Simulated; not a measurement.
Nudged elastic band run: ClGe₃H₉

Input:

```yaml
crystal:
  periodic: [false, false, false]
  atoms:
    - { symbol: Ge, position_ang: [-0.063098, 0.057454, -0.052217] }
    - { symbol: H, position_ang: [-0.016636, -0.04167, 1.51186] }
    - { symbol: Ge, position_ang: [2.228057, 0.160942, -0.899657] }
    - { symbol: H, position_ang: [2.812556, -1.266751, -1.040275] }
    - { symbol: H, position_ang: [2.234737, 0.847954, -2.292358] }
    - { symbol: H, position_ang: [3.122581, 0.985148, 0.064961] }
    - { symbol: H, position_ang: [-0.81775, 1.383982, -0.355571] }
    - { symbol: Ge, position_ang: [-1.31219, -1.860714, -0.912199] }
    - { symbol: H, position_ang: [-2.469514, -2.230918, 0.055618] }
    - { symbol: H, position_ang: [-1.918827, -1.50118, -2.296523] }
    - { symbol: H, position_ang: [-0.376308, -3.084896, -1.076317] }
    - { symbol: Cl, position_ang: [1.536923, -2.755511, 1.912931] }
    - { symbol: H, position_ang: [0.894768, -1.63184, 2.072948] }
basis:
  gaussian: { orbitals: def2-SVP }
hamiltonian:
  xc: pbe
neb:
  order_check: false
  images: 5
  f_tol: 0.5
  max_iterations: 60
  final_atoms:
    - { symbol: Ge, position_ang: [0.3509863, -0.71625748, -0.17530234] }
    - { symbol: H, position_ang: [-0.14067715, 0.39658094, 4.06529577] }
    - { symbol: Ge, position_ang: [2.36793849, -0.03335075, -1.3812372] }
    - { symbol: H, position_ang: [3.0746085, -1.29051392, -1.94784964] }
    - { symbol: H, position_ang: [1.98947462, 0.90962781, -2.55569065] }
    - { symbol: H, position_ang: [3.32674425, 0.70853893, -0.41654313] }
    - { symbol: H, position_ang: [-0.35275252, 0.49540884, 0.50646661] }
    - { symbol: Ge, position_ang: [-1.23790984, -2.09601283, -1.42448481] }
    - { symbol: H, position_ang: [-2.38020988, -2.56057639, -0.48424437] }
    - { symbol: H, position_ang: [-1.84022582, -1.27679639, -2.6008604] }
    - { symbol: H, position_ang: [-0.49982887, -3.3356429, -1.9948788] }
    - { symbol: Cl, position_ang: [1.05729821, -1.98556829, 1.49693081] }
    - { symbol: H, position_ang: [0.13985271, -0.15343755, 3.60559915] }
  initial_path:
    images:
      - { positions_ang: [[-0.063098, 0.057454, -0.052217], [-0.016636, -0.04167, 1.51186], [2.228057, 0.160942, -0.899657], [2.812556, -1.266751, -1.040275], [2.234737, 0.847954, -2.292358], [3.122581, 0.985148, 0.064961], [-0.81775, 1.383982, -0.355571], [-1.31219, -1.860714, -0.912199], [-2.469514, -2.230918, 0.055618], [-1.918827, -1.50118, -2.296523], [-0.376308, -3.084896, -1.076317], [1.536923, -2.755511, 1.912931], [0.894768, -1.63184, 2.072948]] }
      - { positions_ang: [[-0.04066415, 0.03799299, -0.03138718], [-0.00822239, -0.03503908, 1.64462432], [2.24054644, 0.10669158, -0.86451336], [2.78981656, -1.33213864, -1.02364331], [2.26756782, 0.81513465, -2.24431339], [3.14218542, 0.89257219, 0.12187377], [-0.78568611, 1.34684133, -0.40048205], [-1.2536049, -1.88901073, -0.87735772], [-2.25782463, -2.37734062, 0.16086708], [-2.01205408, -1.50773756, -2.14888866], [-0.28906404, -3.02472791, -1.20757949], [1.33604761, -2.57480521, 1.5347838], [0.72625544, -1.39643299, 2.0292172]] }
      - { positions_ang: [[-0.01823031, 0.01853199, -0.01055737], [0.00019122, -0.02840817, 1.77738864], [2.25303588, 0.05244117, -0.82936973], [2.76707712, -1.39752628, -1.00701161], [2.30039865, 0.78231529, -2.19626879], [3.16178984, 0.79999638, 0.17878653], [-0.75362222, 1.30970066, -0.4453931], [-1.19501979, -1.91730745, -0.84251645], [-2.04613525, -2.52376325, 0.26611616], [-2.10528117, -1.51429512, -2.00125433], [-0.20182008, -2.96455981, -1.33884198], [1.13517223, -2.39409942, 1.1566366], [0.55774288, -1.16102599, 1.98548641]] }
      - { positions_ang: [[0.00420354, -0.00092902, 0.01027245], [0.00860483, -0.02177725, 1.91015297], [2.26552532, -0.00180925, -0.79422609], [2.74433768, -1.46291392, -0.99037992], [2.33322947, 0.74949594, -2.14822418], [3.18139426, 0.70742057, 0.2356993], [-0.72155833, 1.27255999, -0.49030414], [-1.13643469, -1.94560418, -0.80767517], [-1.83444588, -2.67018587, 0.37136524], [-2.19850825, -1.52085268, -1.85361999], [-0.11457612, -2.90439172, -1.47010447], [0.93429684, -2.21339362, 0.7784894], [0.38923031, -0.92561898, 1.94175561]] }
      - { positions_ang: [[0.11979779, -0.23937184, -0.05158582], [-0.04115583, 0.11767548, 2.6285339], [2.29966305, -0.01232308, -0.98989646], [2.85442796, -1.40544726, -1.30953649], [2.21864452, 0.80287323, -2.28404634], [3.22984426, 0.70779336, 0.01828516], [-0.59862306, 1.01350961, -0.15804723], [-1.17025974, -1.9957404, -1.01327838], [-2.01636721, -2.63364938, 0.08616204], [-2.07908077, -1.43950058, -2.10270013], [-0.2429937, -3.04814212, -1.64502925], [0.9752973, -2.13745184, 1.01796987], [0.30610445, -0.66822517, 2.49637013]] }
      - { positions_ang: [[0.23539204, -0.47781466, -0.11344408], [-0.09091649, 0.25712821, 3.34691484], [2.33380077, -0.02283692, -1.18556683], [2.96451823, -1.34798059, -1.62869307], [2.10405957, 0.85625052, -2.4198685], [3.27829425, 0.70816614, -0.19912898], [-0.47568779, 0.75445922, 0.17420969], [-1.20408479, -2.04587661, -1.2188816], [-2.19828855, -2.59711288, -0.19904116], [-1.9596533, -1.35814849, -2.35178026], [-0.37141129, -3.19189251, -1.81995403], [1.01629775, -2.06151007, 1.25745034], [0.22297858, -0.41083136, 3.05098464]] }
      - { positions_ang: [[0.3509863, -0.71625748, -0.17530234], [-0.14067715, 0.39658094, 4.06529577], [2.36793849, -0.03335075, -1.3812372], [3.0746085, -1.29051392, -1.94784964], [1.98947462, 0.90962781, -2.55569065], [3.32674425, 0.70853893, -0.41654313], [-0.35275252, 0.49540884, 0.50646661], [-1.23790984, -2.09601283, -1.42448481], [-2.38020988, -2.56057639, -0.48424437], [-1.84022582, -1.27679639, -2.6008604], [-0.49982887, -3.3356429, -1.9948788], [1.05729821, -1.98556829, 1.49693081], [0.13985271, -0.15343755, 3.60559915]] }
```

Launched with:

```bash
$ dft run input.yaml --threads 4 --pin off --max-ram 5120MiB --backend cpu --events-out ev --progress --plain --runs-dir out
```

Output, in part (warnings, iteration lines, the closing report on the highest movable image, with atoms numbered from 0):

```
NEB end point (image 0): max|allowed force component| = 2.646e-2 eV/Å (the criterion of neb.relax_end_points is 1.000e-1)
NEB end point (image 6): max|allowed force component| = 2.597e-2 eV/Å (the criterion of neb.relax_end_points is 1.000e-1)
NEB iter   1: max|band force component| = 3.148e0 eV/Å  barrier→ = 2.8404 eV  barrier← = 3.2787 eV  Δτ_max = 0.2000 Å  (179 SCF iters)
NEB iter   2: max|band force component| = 1.628e0 eV/Å  barrier→ = 2.3472 eV  barrier← = 2.7855 eV  Δτ_max = 0.2000 Å  (147 SCF iters)
NEB iter   3: max|band force component| = 2.035e0 eV/Å  barrier→ = 1.7905 eV  barrier← = 2.2288 eV  Δτ_max = 0.2000 Å  (142 SCF iters)
NEB iter   4: max|band force component| = 1.521e0 eV/Å  barrier→ = 1.2173 eV  barrier← = 1.6555 eV  Δτ_max = 0.2000 Å  (136 SCF iters)
NEB iter   5: max|band force component| = 6.689e-1 eV/Å  barrier→ = 1.1069 eV  barrier← = 1.5451 eV  Δτ_max = 0.2000 Å  (134 SCF iters)
NEB iter   6: max|band force component| = 8.012e-1 eV/Å  barrier→ = 1.0810 eV  barrier← = 1.5192 eV  Δτ_max = 0.1026 Å  (132 SCF iters)
NEB iter   7: max|band force component| = 1.846e0 eV/Å  barrier→ = 0.9136 eV  barrier← = 1.3519 eV  Δτ_max = 0.0501 Å  (130 SCF iters)
NEB iter   8: max|band force component| = 9.136e-1 eV/Å  barrier→ = 0.8326 eV  barrier← = 1.2709 eV  CI = image 2  Δτ_max = 0.1005 Å  (130 SCF iters)
NEB iter   9: max|band force component| = 8.125e-1 eV/Å  barrier→ = 0.9204 eV  barrier← = 1.3586 eV  CI = image 2  Δτ_max = 0.2000 Å  (130 SCF iters)
NEB iter  10: max|band force component| = 1.187e0 eV/Å  barrier→ = 1.0579 eV  barrier← = 1.4962 eV  CI = image 2  Δτ_max = 0.1991 Å  (129 SCF iters)
NEB iter  11: max|band force component| = 8.849e-1 eV/Å  barrier→ = 1.2193 eV  barrier← = 1.6576 eV  CI = image 2  Δτ_max = 0.1965 Å  (128 SCF iters)
NEB iter  12: max|band force component| = 4.577e-1 eV/Å  barrier→ = 1.3669 eV  barrier← = 1.8051 eV  CI = image 2  Δτ_max = 0.0000 Å  (264 SCF iters)
Total energy: -182166.01739275 eV, -6694.4776626221 hartree
Atom 0 at     0.124771    -0.296387    -0.167725 Å, force    -0.102126     0.425865    -0.106856 eV/Å
Atom 1 at    -0.073342     0.088522     1.704010 Å, force    -0.141670     0.266098     0.004284 eV/Å
Atom 2 at     2.398769     0.041137    -0.846620 Å, force     0.336375     0.049364    -0.073430 eV/Å
Atom 3 at     3.021522    -1.313174    -1.212582 Å, force     0.037129    -0.085534    -0.063775 eV/Å
Atom 4 at     2.468959     1.029473    -2.043897 Å, force    -0.023440     0.047298    -0.031074 eV/Å
Atom 5 at     3.109816     0.672101     0.364631 Å, force     0.101883     0.053615     0.082968 eV/Å
Atom 6 at    -0.641160     1.102057    -0.134717 Å, force     0.066298    -0.157698     0.033404 eV/Å
Atom 7 at    -1.315292    -2.058573    -0.892084 Å, force    -0.207287    -0.359971    -0.062185 eV/Å
Atom 8 at    -2.034728    -2.588795     0.360340 Å, force    -0.071361    -0.083207     0.052337 eV/Å
Atom 9 at    -2.361075    -1.537838    -1.908203 Å, force    -0.090797     0.083621    -0.083713 eV/Å
Atom 10 at    -0.431064    -3.129408    -1.556190 Å, force     0.034411    -0.079539     0.002160 eV/Å
Atom 11 at     1.243194    -2.302978     1.312800 Å, force    -0.073853     0.138522    -0.111178 eV/Å
Atom 12 at     0.344930    -0.644138     1.713439 Å, force     0.134440    -0.298433     0.357059 eV/Å
Dipole moment:    -0.283511     0.488198    -0.350040 e Å
```

The run converged. The threshold of 0.5 eV/Å is loose, so the images may lie well off the minimum-energy path. Neighbouring images differ by up to 1.3 eV, so the band resolves the path poorly. The order of the point at the top wasn't checked. The orbitals stay closed-shell, which can raise the energy where a bond breaks towards radicals; this wasn't checked here.

Final band (atoms are numbered from 1 in the order of the input):

```
image  path coordinate (Å)  energy (kJ/mol)  Ge1–H2 (Å)  Cl12–H13 (Å)  Ge1–Cl12 (Å)
    0                 0.00              0.0        1.57          1.30          3.79
    1                 1.23              3.4        1.58          1.32          3.48
    2                 2.45            131.9        1.92          1.93          2.73
    3                 3.53             36.5        2.64          2.24          2.31
    4                 4.62            -24.2        3.28          2.56          2.24
    5                 5.71            -39.8        3.85          2.78          2.22
    6                 6.79            -42.3        4.41          2.94          2.22
```

Run time: 2.3 min on 4 threads of Arm Neoverse V2 (shared host), peak memory 0.28 GiB.
